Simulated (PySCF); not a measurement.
Mapped SMILES: `[CH2:1]=[CH:2][CH2:3][GeH2:4][GeH3:5]`. Hydrogens are named by the atom that carries them. Ha(C1) is cis to C3; Hb(C1) is trans to C3.

Geometry: PBE0-D3(BJ)/def2-SVP; GIAO shifts from PySCF 2.14, gas phase, non-relativistic, averaged over equivalent atoms.

At PBE0/pcSseg-1 (183 basis functions, 25 s wall time on 1 thread of an Arm Neoverse V1, shared host):
```csv
atoms,δ (ppm)
C2,144.4
C1,121.4
C3,20.3
Ge4,-208.7
Ge5,-341.9
H(C2),5.99
Ha(C1),5.28
Hb(C1),5.20
H(Ge4),3.97
H(Ge5),3.57
H(C3),1.90
```

Scale: ¹³C (σref 184.41), ¹H (σref 31.27) against TMS; GeMe4 for ⁷³Ge (σref 1330.28) (reference shieldings calculated alike).

Question: Estimate the result of repeating the calculation with B97-2/pcSseg-1.

Answer: 
| atoms | δ at B97-2/pcSseg-1 | change |
| --- | --- | --- |
| C2 | 141.0 | -3.4 |
| C1 | 118.3 | -3.1 |
| C3 | 20.8 | +0.5 |
| Ge4 | -203.7 | +5.0 |
| Ge5 | -333.2 | +8.7 |
| H(C2) | 5.93 | -0.06 |
| Ha(C1) | 5.21 | -0.07 |
| Hb(C1) | 5.14 | -0.06 |
| H(Ge4) | 3.93 | -0.04 |
| H(Ge5) | 3.55 | -0.02 |
| H(C3) | 1.90 | +0.00 |

Scale: ¹³C (σ = 183.69 ppm) and ¹H (σ = 31.38 ppm) against TMS; ⁷³Ge (σ = 1321.30 ppm) against GeMe4 (reference shieldings calculated alike).

The largest change is at Ge5 (germanium bonded to Ge, 3 H). Cost: 183 basis functions, 23 s wall time on 1 thread of an Arm Neoverse V1, shared host. The order of the carbon signals is the same at both levels.

Relativistic effects, spin–orbit coupling among them, are left out; they matter for Ge and for the light atoms bonded to it.
